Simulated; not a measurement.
Reactions of `[CH3][Mg][OH]`.

Calculated with an electronic-structure code (gas phase, PBE0-D4/def2-TZVP geometries, no zero-point term in ΔE). CBS: MP2 limit from def2 TZ/QZ plus the TZ coupled-cluster correction, frozen cores. This one scheme is used for every species. Elements past krypton have def2 core potentials. For I, Mg, Sn, Zr outer-core shells are correlated without core-valence functions, which leaves a few kJ/mol of doubt a bond. Each species was taken in one conformer, which may not be the lowest.

Question: Order these by ΔE at CCSD(T)/CBS, lowest first. (An estimate is asked.)
A. `[CH3][Mg][OH]` + CH₃OH → `C[O][Mg][CH3]` + H₂O
B. `[CH3][Mg][OH]` + `C[S][Sn][OH]` → `C[O][Sn][S]C` + `[OH][MgH]`
C. `[CH3][Mg][OH]` + `[CH3][Zr]([OH])([I])[I]` → `C[O][Zr]([CH3])([I])[I]` + `[OH][MgH]`
D. `[CH3][Mg][OH]` + CH₃OH → `C[O][Mg][OH]` + CH₄
E. `[CH3][Mg][OH]` + H–F → `[CH3][Mg][F]` + H₂O

Answer: D (-130.4 kJ/mol), E (-59.8 kJ/mol), A (-2.0 kJ/mol), C (+72.9 kJ/mol), B (+100.0 kJ/mol).

Largest T1 diagnostic: 0.016, for `C[O][Sn][S]C`.

Wall times of runs on species here: PBE0-D4/def2-TZVP vibrational analysis (11 runs), 0.8 s to 2.4 min each. They ran on 2 to 4 threads of various AMD EPYC, Arm Neoverse and Intel Xeon processors (where recorded), plus one NVIDIA H100 GPU for one of the runs. Some shared hosts and GPUs; development build.
